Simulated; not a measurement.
Species: CH$_{3}$Br$_{2}$Ge (charge 0, doublet). SMILES: [Br][Ge]([CH3])[Br]
Geometry from a B3LYP-D3(BJ)/def2-TZVP optimisation:
```
C
H 1 1.0880
H 1 1.0880 2 110.90
H 1 1.0895 2 110.48 3 122.84
Ge 1 1.9871 2 108.91 4 117.32
Br 5 2.3512 1 107.27 2 -177.64
Br 5 2.3512 1 107.27 2 -61.29
```
Charge 0, spin multiplicity 2.

Quantity: size of the dipole moment, in D. Conventions: UHF or UKS for open shells; 6-31G* and kin with 6d, 5d where marked; no dispersion term unless named; LANL2DZ with its own core potentials from Na on; spin-orbit terms left out; non-relativistic. First-principles rows: single points at B3LYP-D3(BJ) geometries.

```json
[
 {"level": "PBE/STO-3G", "program": "unnamed code", "size of the dipole moment (D)": "1.64"},
 {"level": "PBE/3-21G", "program": "unnamed code", "size of the dipole moment (D)": "2.69"},
 {"level": "PBE/6-31G* with LANL2DZ past Ar", "program": "unnamed code", "size of the dipole moment (D)": "3.18"},
 {"level": "BLYP/6-31G* with LANL2DZ past Ar", "program": "unnamed code", "size of the dipole moment (D)": "3.13"},
 {"level": "B3LYP/3-21G", "program": "unnamed code", "size of the dipole moment (D)": "2.82"},
 {"level": "B3LYP/6-31G*", "program": "unnamed code", "size of the dipole moment (D)": "2.91"}
]
```

No value to compare with is used here. The 6 habitual levels span 1.64 (PBE/STO-3G) to 3.18 D (PBE/6-31G* with LANL2DZ past Ar).

The levels are drawn from those run, B3LYP/6-31G* more often than the rest, none by its result; left out are runs that failed, that the program found above a lower state of the same kind, or whose <S^2> lies over 0.5 above the pure value.
